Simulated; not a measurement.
Reaction (ligand exchange at the Si–N bond): `C[SiH](N)O` + HBr → `C[SiH](O)Br` + NH₃

Isolated molecules relaxed with PBE0-D4/def2-TZVP; ΔE leaves out vibrations. CBS: MP2 limit from def2 TZ/QZ plus the TZ coupled-cluster correction, frozen cores. This one scheme is used for every species. DFT in def2-TZVPP. For Br outer-core shells are correlated without core-valence functions, which leaves a few kJ/mol of doubt a bond. Scalar relativity is left out up to krypton. One conformer a species, not always the lowest.

```csv
species,CAM-B3LYP energy (Eh)
`C[SiH](N)O`,-461.90659
HBr,-2574.88402
`C[SiH](O)Br`,-2980.24732
NH₃,-56.55755
```

(1) Work out ΔE.

(2) What do rigid-rotor, harmonic-oscillator terms from PBE0-D4/def2-TZVP frequencies (298.15 K, 1 bar) make of the CCSD(T)/CBS value? (Estimate.)

Largest T1 diagnostic among the species: 0.010.

Answers

(1) ΔE = (-2980.24732) + (-56.55755) − (-461.90659) − (-2574.88402) = -0.01426 Eh = -8.9 kcal/mol. CCSD(T)/CBS gives -11.1 kcal/mol.

(2) The calculation gave: ΔZPE = +2.2 kcal/mol, ΔH = -8.9 kcal/mol, ΔS = 4 J/(mol·K), ΔG = -9.2 kcal/mol.

Leaving LDA and LC-ωPBE aside and taking each functional with its dispersion term where it has one, the values, not all of them listed here, spread over 2.6 kcal/mol, from HSE06-D4 to CAM-B3LYP-D4. LDA lies +2.1 kcal/mol from PBE without D4. At CCSD(T), def2-SVP lies +1.8 kcal/mol from the extrapolated value and def2-TZVPP +1.2 kcal/mol.

Wall-clock times of runs on species here (2 to 11 atoms): LC-wPBE/def2-TZVPP single point (2 runs), 0.55 to 0.75 s each on 2 threads; PBE0-D4/def2-TZVP vibrational analysis (4 runs), 3.5 s to 2.5 min each on 2 to 4 threads. They ran on AMD EPYC 7R13 or AMD EPYC 9R45 (where recorded). Some hosts were shared, and the program was a development build.
